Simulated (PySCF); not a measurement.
HZn, charge +1, multiplicity 1. Atoms are numbered in the order given.

```xyz
2

Zn     0.0000     0.0000    -0.0495
H      0.0000     0.0000     1.4841
```
Charge +1, spin multiplicity 1.

Geometry: PBE0-D3(BJ)/def2-TZVPD. The multiplicity is an assumed one; other spin states were not compared.

Calculation: PySCF with PBE0/def2-TZVPD.

Mulliken values depend strongly on the basis, most of all with diffuse functions as here. ESP charges are fitted to the potential on shells at 1.4 to 2.0 van der Waals radii. Atomic charges (e):

| atom | Mulliken | IAO | meta-Löwdin | ESP fit |
|---|---|---|---|---|
| Zn1 | 0.70 | 1.13 | 1.06 | [?] |
| H2 | 0.30 | -0.13 | -0.06 | [?] |

Problem. Some entries are withheld; supply them. (The exact figures need the calculation; the answer reports its results.)

Solution. 
- Zn1, ESP fit: 1.17
- H2, ESP fit: -0.17
